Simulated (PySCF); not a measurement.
From one molecule to another.

First species: GeClH3.
Bonds: Ge1–Cl2. Hydrogens: H3, H4, H5 on Ge1.

Second species: Chlorodimethylsilane, C2H7ClSi.
Bonds: C1–Si2, Si2–C3, Si2–Cl4. Hydrogens: H5, H6, H7 on C1; H8 on Si2; H9, H10, H11 on C3.

Levels: CAM-B3LYP/def2-SVPD for dipole moment, HOMO energy, LUMO energy, HOMO–LUMO gap, static isotropic polarisability and electronic spatial extent ⟨r²⟩ about the centre of nuclear charge; TDDFT CAM-B3LYP/def2-SVPD for lowest singlet excitation; TDA CAM-B3LYP/def2-SVPD for lowest triplet excitation (Tamm–Dancoff); PBE0-D3(BJ)/def2-SVP for rotational constant A and rotational constant C. Geometries: PBE0-D3(BJ)/def2-SVP. Each structure is a single optimised conformer of the isolated species, non-relativistic unless stated. Electronic properties by PySCF.

| property | column X | column Y |
| --- | --- | --- |
| dipole moment | 2.12 D | 2.28 D |
| HOMO energy | -10.19 eV | -9.93 eV |
| LUMO energy | 0.21 eV | 1.12 eV |
| HOMO–LUMO gap | 10.40 eV | 11.05 eV |
| lowest singlet excitation | 6.85 eV | 7.96 eV |
| lowest triplet excitation (Tamm–Dancoff) | 6.37 eV | 7.50 eV |
| static isotropic polarisability | 46.2 au | 65.3 au |
| electronic spatial extent ⟨r²⟩ about the centre of nuclear charge | 296 bohr² | 588 bohr² |
| rotational constant A | 77.974 GHz | 5.349 GHz |
| rotational constant C | 4.270 GHz | 2.275 GHz |

Question: Which column belongs to which species?

Answer: Column X is the first species and column Y the second. The first has 5 atoms and 52 electrons, the second 11 and 50.

Question: How does each property change from the first species to the second?

Answer: dipole moment +0.16 D; HOMO energy +0.26 eV; LUMO energy +0.91 eV; HOMO–LUMO gap +0.65 eV; lowest singlet excitation +1.11 eV; lowest triplet excitation (Tamm–Dancoff) +1.13 eV; static isotropic polarisability +19.1 au; electronic spatial extent ⟨r²⟩ about the centre of nuclear charge +292 bohr²; rotational constant A -72.625 GHz; rotational constant C -1.995 GHz.

On the first: A dipole of 2.12 D is allowed in C3v, and pure rotational transitions are dipole-allowed. The polarisability is 6.85 Å³ as a volume (1 au = 0.148185 Å³), or 0.89 au for each of the 52 electrons. Relativistic effects, spin–orbit coupling among them, are left out although an element past zinc is present.

On the second: The polarisability is 9.67 Å³ as a volume (1 au = 0.148185 Å³), or 1.31 au for each of the 50 electrons. The 10 singlets span 7.96 to 9.39 eV, and their oscillator strengths add up to 0.39.

Wall-clock times with 5 to 11 atoms in the input: PBE0-D3(BJ)/def2-SVP geometry optimisation (2 runs), 9.2 to 14 s each; TDDFT CAM-B3LYP/def2-SVPD (2 runs), 6.5 to 41 s each. They ran on one thread of Intel Xeon Platinum 8375C (where recorded). Each time covers all that its run computed. Some hosts were shared, so the times are rough.
